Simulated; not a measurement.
Values are calculated unless marked as measured or tabulated.
Question: These are the eigenvalues of the occupied orbitals of an atom or ion with whole-number occupations (hartree). Code: a radial shooting solver on a logarithmic mesh with Libxc functionals. Model: Dirac Kohn-Sham, BLYP, spin-unpolarised, spherical densities, finite nucleus; Fermi nuclear charge, rms radius of each element as measured or else 0.836 A^(1/3) + 0.57 fm.

orbital  eigenvalue
1s1/2     -4478.956
2s1/2     -843.3901
2p1/2     -814.8821
2p3/2     -658.2628
3s1/2     -214.3193
3p1/2     -201.1101
3p3/2     -164.8212
3d3/2     -143.6740
3d5/2     -136.3970
4s1/2     -55.22311
4p1/2     -49.18637
4p3/2     -39.62221
4d3/2     -29.95402
4d5/2     -28.20653
4f5/2     -15.48507
4f7/2     -15.02118
5s1/2     -12.30932
5p1/2      -9.91841
5p3/2      -7.59293
5d3/2      -4.07563
5d5/2      -3.72987
6s1/2      -1.78138
6p1/2      -1.09240
6p3/2      -0.72964
7s1/2      -0.13820
5f5/2      -0.08360
5f7/2      -0.04653

Which element is it, and in what charge state? The configuration may be excited. Open shells, if any, are shared by 2j + 1.

Answer: Z = 94, plutonium, charge 0: Pu in [Rn] 5f6 7s2. The list shows which subshells hold electrons but not how many an open one holds; the 1s level, -4479 hartree, gives Z - s = 94.6 by -(Z - s)^2/2, which with screening and relativity narrows Z to a few neighbours, and the depths of the outer levels then fix element, charge and occupations together.

Time and hardware: the run behind this took 0.48 s of wall time on one thread (processor not recorded).
